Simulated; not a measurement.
A set of 12 reactions (redistribution), with CCSD(T)/CBS values in kJ/mol:

| reaction | ΔE |
| --- | --- |
| `[OH][Ga]([F])[Cl]` + `[OH][Sn][Br]` → `[OH][Ga]([OH])[Cl]` + `[F][Sn][Br]` | -21.3 |
| `[SiH3][SiH2][GeH2][GeH2][SiH2][GeH3]` + `[OH][GeH2][SiH3]` → `[SiH3][GeH2][GeH2][SiH2][GeH3]` + `[OH][GeH2][SiH2][SiH3]` | 2.1 |
| `COB(N)O[SiH3]` + `[NH2][Zn][OH]` → `COB(N)O` + `[NH2][Zn][O][SiH3]` | -20.2 |
| `C=N[SiH2]N[SiH3]` + `N[SiH2][SiH2]Cl` → `[SiH3]N[SiH2][SiH2]Cl` + `C=N[SiH2]N` | 1.1 |
| `[CH3][AlH][O][SiH2][GaH2]` + `O[SiH2]PO` → `OP[SiH2][GaH2]` + `[CH3][AlH][O][SiH2]O` | -76.9 |
| `OC[SiH2]F` + `FC[SiH2]O[SiH3]` → `FC[SiH2][SiH2]F` + `OCO[SiH3]` | 161.4 |
| `CSB(N)F` + `[CH3][Ge][OH]` → `CB(N)F` + `C[S][Ge][OH]` | -70.2 |
| `C=CO[Si](F)(F)F` + `BBCl` → `F[Si](F)(F)BCl` + `BOC=C` | -21.4 |
| `CC[SiH2]P` + `C#C[SiH2]O` → `CC[SiH2]O` + `C#C[SiH2]P` | 3.1 |
| `COB(N)O` + `C[SiH](O)Cl` → `COB(O)O` + `C[SiH](N)Cl` | 7.5 |
| `CBNCF` + `CCS[SiH2]Cl` → `CBSCC` + `FCN[SiH2]Cl` | 43.7 |
| `[F][InH][GeH3]` + `BCC(O)=S` → `O[C](=S)[InH][F]` + `B[CH2][GeH3]` | 21.6 |

Gas-phase electronic energies from the program, PBE0-D4/def2-TZVP geometries. CCSD(T)/CBS adds triple-zeta CCSD(T) − MP2 to the extrapolated MP2 energy (def2 sets, frozen cores). DFT in def2-TZVPP. B3LYP here is the variant with VWN-RPA as its local correlation; programs differ in this. Elements past krypton have def2 core potentials. For Br, Ga, Ge, In, Sn outer-core shells are correlated without core-valence functions, which leaves a few kJ/mol of doubt a bond. Scalar relativity is left out up to krypton. Each species was taken in one conformer, which may not be the lowest. Close contacts that the SMILES don't draw, and that count in the energies: Ga···O 2.19 Å in `OP[SiH2][GaH2]`.

Give the mean, mean absolute and largest difference (level minus CCSD(T)/CBS, kJ/mol) for: PBE-D4, r2SCAN-D4, PBE0-D4, B3LYP-D4, ωB97M-V, PBE, PBE0, B3LYP, MP2/def2-TZVPP, CCSD(T)/def2-TZVPP, HF/def2-QZVPP, MP2/def2-QZVPP, HF/CBS(def2), CCSD/CBS(def2). (Best estimate.)

The program gave:
```csv
level,mean,mean absolute,largest
PBE-D4,-3.4,5.7,-28.9
r2SCAN-D4,-0.9,2.0,-9.7
PBE0-D4,-1.3,4.0,-20.5
B3LYP-D4,-0.1,3.0,8.8
ωB97M-V,0.5,1.1,6.8
PBE,-3.9,6.3,-30.5
PBE0,-1.8,5.0,-21.8
B3LYP,-0.7,4.7,13.7
MP2/def2-TZVPP,-0.3,2.8,-7.4
CCSD(T)/def2-TZVPP,-0.9,2.3,5.1
HF/def2-QZVPP,5.2,8.9,32.7
MP2/def2-QZVPP,0.4,2.0,10.4
HF/CBS(def2),5.2,9.0,32.8
CCSD/CBS(def2),1.4,2.0,7.6
```

The largest T1 diagnostic in the set is 0.019, for `O[C](=S)[InH][F]` (customary mark 0.02).

CCSD(T)/CBS is a level of theory with its own doubt, and the functionals carry their triple-zeta basis error, so these figures describe this set and don't rank the functionals.

Wall times of runs on species here (3 to 20 atoms): PBE-D4/def2-TZVPP single point (47 runs), 0.85 to 6 s each on 2 to 6 threads, plus one NVIDIA H100 GPU for 4 of the runs; r2SCAN-D4/def2-TZVPP single point (47 runs), 1.2 to 11 s each on 2 to 6 threads, plus one NVIDIA H100 GPU for 4 of the runs; MP2/def2-QZVPP single point (42 runs), 4.2 to 62 s each on 2 to 6 threads, plus one NVIDIA H100 GPU for 6 of the runs; PBE0-D4/def2-TZVP vibrational analysis (36 runs), 24 s to 4 min each on 2 to 4 threads, plus one NVIDIA H100 GPU for 3 of the runs. They ran on various AMD EPYC, Arm Neoverse and Intel Xeon processors (where recorded). Some hosts and some GPUs were shared, so the times are rough. The program was a development build.
